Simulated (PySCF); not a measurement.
**Electron correlation in Bk⁷⁹⁺ (berkelium, charge +79)**

Starting occupation: [Ar]. Computed with PySCF 2.14 in an uncontracted even-tempered set (17 s from 11 bohr⁻², ratio 2.6; 15 p from 15 bohr⁻², ratio 2.6; 5 d from 15 bohr⁻², ratio 2.8; 3 f from 220 bohr⁻², ratio 2.8), with X2C-1e with screened-nucleus spin-orbit coupling, Gaussian nucleus. Frozen: [Ne]; 8 electrons correlated; the 60 highest virtual spinors left out.

MP2 pair energies summed by pair of shells (mhartree):

```csv
pair,energy,share (%)
3p3/2-3p3/2,-212.38,45.8
3p1/2-3p3/2,-152.43,32.9
3p1/2-3p1/2,-37.66,8.1
3p3/2-3s1/2,-28.55,6.2
3p1/2-3s1/2,-17.38,3.7
3s1/2-3s1/2,-15.07,3.3
```

Total MP2 correlation energy: -463.48 mhartree.

The virtual space was cut to 54 spinors, which keep -446.78 of the -463.48 mhartree of MP2 correlation.

```csv
level,correlation energy (mhartree)
CCSD,-478.09
(T),-0.76
CCSD(T),-478.85
```

Diagnostics: T1 = 8.3e-05, largest double amplitude 0.025.

Cost of the coupled-cluster step: about 25 core-seconds, for 8 occupied and 54 virtual spinors.

Iterations:

```
Init t2, MP2 energy = -0.446780977423026
CCSD nocc = 8, nmo = 62
Init t2, MP2 energy = -0.446780977423026
Init E_corr(GCCSD) = -0.446780977423026
cycle = 1  E_corr(GCCSD) = -0.473849929286551  dE = -0.0270689519  norm(t1,t2) = 0.00782061
cycle = 2  E_corr(GCCSD) = -0.477273926614468  dE = -0.00342399733  norm(t1,t2) = 0.00177363
cycle = 3  E_corr(GCCSD) = -0.478125129731697  dE = -0.000851203117  norm(t1,t2) = 0.000529958
cycle = 4  E_corr(GCCSD) = -0.478084290556853  dE = 4.08391748e-05  norm(t1,t2) = 4.71296e-05
cycle = 5  E_corr(GCCSD) = -0.47808611525582  dE = -1.82469897e-06  norm(t1,t2) = 3.80587e-06
cycle = 6  E_corr(GCCSD) = -0.478085984813749  dE = 1.30442071e-07  norm(t1,t2) = 2.91069e-07
cycle = 7  E_corr(GCCSD) = -0.478085986475634  dE = -1.66188513e-09  norm(t1,t2) = 1.07636e-08
GCCSD converged
E(GCCSD) = -24224.81850225987  E_corr = -0.4780859864756337
```

The coupled-cluster values are those of the cut space; adding the MP2 remainder, -16.70 mhartree, estimates the full space.

At this charge the one-electron X2C treatment keeps the bare 1/r₁₂, with no two-electron picture change or Breit term. The effect here is smaller than on the frozen 1s shell.
